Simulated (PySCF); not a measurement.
## Distorted geometries of Eu(HCS2)3

Eu(HCS2)3 (singlet in the valence; each metal's 4f electrons, 6 of them, lie in its core potential, out of spins and levels). PySCF 2.14.0, RKS r2SCAN, Eu lcecp-1-SVP with ECP52, S def2-SVP, C def2-SVP, H def2-SVP; non-relativistic Hamiltonian with scalar-relativistic core potentials where named; density fitting; no spin-orbit coupling. Relaxed geometry:

```xyz
13

Eu    0.0000    0.0000    0.0000
S     2.3799   -0.5840    1.4209
S     2.3799    0.5840   -1.4209
C     3.1022    0.0000    0.0000
H     4.2059    0.0000    0.0000
S    -0.6842    2.3531    1.4209
S    -1.6957    1.7691   -1.4209
C    -1.5511    2.6866    0.0000
H    -2.1029    3.6424    0.0000
S    -1.6957   -1.7691    1.4209
S    -0.6842   -2.3531   -1.4209
C    -1.5511   -2.6866    0.0000
H    -2.1030   -3.6424    0.0000
```

Question: Order these distorted geometries by energy above the relaxed one, lowest first.
A.
```xyz
13

Eu    0.0378   -0.0351   -0.0805
S     2.2752   -0.7162    1.4658
S     2.4339    0.3444   -1.6148
C     3.0954   -0.1315    0.0817
H     4.3216   -0.1258    0.0517
S    -0.7425    2.4222    1.4359
S    -1.6844    1.9235   -1.5420
C    -1.5829    2.8217    0.0948
H    -2.1760    3.7286    0.1268
S    -1.8159   -1.6802    1.3877
S    -0.5477   -2.3020   -1.3404
C    -1.5564   -2.5842   -0.0131
H    -2.0580   -3.6654   -0.0536
```
B.
```xyz
13

Eu   -0.0379    0.0540    0.1388
S     2.4060   -0.7078    1.5129
S     2.5056    0.6153   -1.6715
C     2.9597   -0.0792    0.0040
H     4.1959    0.0218    0.0093
S    -0.5168    2.2600    1.3129
S    -1.6199    1.7843   -1.4223
C    -1.6156    2.7376    0.0989
H    -2.2186    3.7313    0.0239
S    -1.5942   -1.8721    1.4384
S    -0.6754   -2.2471   -1.4152
C    -1.5328   -2.6600   -0.0033
H    -2.2561   -3.6381   -0.0268
```
C.
```xyz
13

Eu   -0.1254   -0.0920    0.0062
S     2.3884   -0.5771    1.4556
S     2.3486    0.5852   -1.3465
C     3.1134   -0.0654   -0.0376
H     4.2562    0.0001    0.0162
S    -0.6836    2.3535    1.4156
S    -1.7026    1.8295   -1.4555
C    -1.6036    2.7683   -0.0756
H    -2.1266    3.7465    0.0023
S    -1.6105   -1.8637    1.4250
S    -0.5887   -2.3695   -1.3996
C    -1.5452   -2.6787    0.0189
H    -2.1203   -3.6366   -0.0252
```

Answer: C (0.50 eV), A (1.28 eV), B (2.18 eV).

Question: Which forces (eV/Å) act in the one that lies 2.18 eV up?

Answer: 
```
Eu   1.57 -2.00 -1.56
S   -0.77  0.67 -1.59
S   -0.92 -1.54  3.70
C    3.90  1.31 -1.75
H   -3.04 -0.44  0.10
S   -1.02  2.84  1.74
S   -0.71  1.32  1.55
C    0.36 -0.64 -2.89
H    0.89 -1.55  0.74
S   -0.15  0.93  1.72
S   -0.29 -0.28  0.08
C   -1.58 -2.59 -1.57
H    1.75  1.97 -0.26
```
Forces carry noise of the integration grid, about 0.01 to 0.03 eV/Å.

No frequency check is given that shows the relaxed geometry to be a minimum. An lcecp potential fixes the number of 4f electrons, so in runs with it no electron can move into or out of that shell.

Run times: 4 timed runs behind this (inputs of 13 atoms) needed 25 s to 5.5 min of wall time each, on 4 threads of Arm Neoverse V1. The hosts were shared with other jobs.
